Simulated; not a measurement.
The numbers below are computed, except where a source is named.
All-electron atom: Pb3+ in [Xe] 4f14 5d9 6s2 (not the ground configuration).

Level of theory: Dirac Kohn-Sham, BLYP, spin-unpolarised, spherical densities, point nucleus; open shells fill j = l - 1/2 first (a radial shooting solver on a logarithmic mesh with Libxc functionals).

Energy parts (eV):
part                       energy
total                  -569460.69
kinetic                 663186.19
electron-nucleus      -1439041.19
Hartree                 217013.44
exchange-correlation    -10619.14

Orbitals (lengths in bohr, moments of r in powers of bohr; <r^-3> diverges for s and p1/2; r(max) is where P^2 peaks):
\begin{tabular}{lrrrrrrr}
orbital & occ. & eigenvalue (eV) & r(max) & <r^-3> & <r> & <1/r> & small-component weight \\ \hline
1s1/2 & 2 & -88023.15 & 0.009835 & - & 0.01604 & 101.5 & 9.80e-02 \\
2s1/2 & 2 & -15757.52 & 0.05736 & - & 0.06689 & 25.08 & 2.26e-02 \\
2p1/2 & 2 & -15132.29 & 0.04197 & - & 0.05487 & 25.01 & 2.27e-02 \\
2p3/2 & 4 & -12941.72 & 0.04969 & 23390 & 0.06379 & 19.97 & 1.99e-02 \\
3s1/2 & 2 & -3807.223 & 0.1614 & - & 0.1739 & 9.194 & 7.60e-03 \\
3p1/2 & 2 & -3525.467 & 0.1504 & - & 0.1644 & 9.101 & 7.54e-03 \\
3p3/2 & 4 & -3036.711 & 0.1660 & 5523 & 0.1807 & 7.780 & 6.75e-03 \\
3d3/2 & 4 & -2574.281 & 0.1289 & 969.5 & 0.1570 & 7.681 & 6.64e-03 \\
3d5/2 & 6 & -2470.292 & 0.1331 & 791.4 & 0.1619 & 7.387 & 6.42e-03 \\
4s1/2 & 2 & -887.3726 & 0.3627 & - & 0.3840 & 3.904 & 2.62e-03 \\
4p1/2 & 2 & -765.5076 & 0.3603 & - & 0.3853 & 3.793 & 2.52e-03 \\
4p3/2 & 4 & -645.8186 & 0.3919 & 1358 & 0.4199 & 3.336 & 2.21e-03 \\
4d3/2 & 4 & -447.5290 & 0.3831 & 216.4 & 0.4246 & 3.139 & 2.01e-03 \\
4d5/2 & 6 & -425.1980 & 0.3927 & 172.5 & 0.4356 & 3.036 & 1.93e-03 \\
5s1/2 & 2 & -176.5823 & 0.7888 & - & 0.8517 & 1.626 & 7.08e-04 \\
4f5/2 & 6 & -168.4645 & 0.3475 & 37.91 & 0.4506 & 2.697 & 1.57e-03 \\
4f7/2 & 8 & -163.4287 & 0.3520 & 35.91 & 0.4569 & 2.657 & 1.54e-03 \\
5p1/2 & 2 & -134.8473 & 0.8267 & - & 0.9086 & 1.504 & 6.22e-04 \\
5p3/2 & 4 & -112.1765 & 0.9031 & 253.9 & 0.9979 & 1.338 & 5.26e-04 \\
5d3/2 & 4 & -54.0979 & 1.045 & 27.50 & 1.235 & 1.063 & 3.45e-04 \\
5d5/2 & 5 & -51.3282 & 1.075 & 21.42 & 1.275 & 1.025 & 3.25e-04 \\
6s1/2 & 2 & -39.0788 & 1.858 & - & 2.065 & 0.6249 & 1.33e-04 \\
6p1/2 & 0 & -29.4503 & 2.113 & - & 2.379 & 0.5363 & 9.92e-05 \\
6p3/2 & 0 & -26.5343 & 2.324 & 32.93 & 2.599 & 0.4862 & 8.45e-05 \\
\end{tabular}

The highest occupied level is 6s1/2 at -39.079 eV. The density falls to 0.001 e/bohr^3 at r = 3.52 bohr. Summed over all electrons, <r^2> = 41.57 bohr^2, which gives a Langevin (diamagnetic) susceptibility term of -32.9 x 10^-6 cm^3/mol.

Cost: the calculation behind this took 0.26 s of wall time on one thread (processor not recorded).
